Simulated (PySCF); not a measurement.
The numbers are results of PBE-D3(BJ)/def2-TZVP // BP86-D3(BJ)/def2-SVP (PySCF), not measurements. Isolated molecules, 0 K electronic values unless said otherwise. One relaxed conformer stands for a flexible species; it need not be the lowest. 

Reference species: [Ti(F)3(CH3)] (neutral, multiplicity 1).

| Property | Result |
|---|---|
| HOMO | -7.36 eV |
| charge on the central atom (Mulliken) | 1.34 e |
| mean distance from the central atom to its bonded neighbours | 1.824 Å |
| HOMO–LUMO gap | 3.74 eV |

Changed species: [Ti(F)2(CH3)2] (2 of 4 F replaced by CH3; the reference has 1 of 4 F replaced by CH3).

Problem. Give the shifts of the HOMO, charge on the central atom (Mulliken), mean distance from the central atom to its bonded neighbours and HOMO–LUMO gap.

Solution. the HOMO rises by 0.51 eV, to -6.85 eV; the charge on the central atom (Mulliken) falls by 0.08 e, to 1.26 e; the mean distance from the central atom to its bonded neighbours rises by 0.082 Å, to 1.906 Å; the HOMO–LUMO gap falls by 0.26 eV, to 3.48 eV.
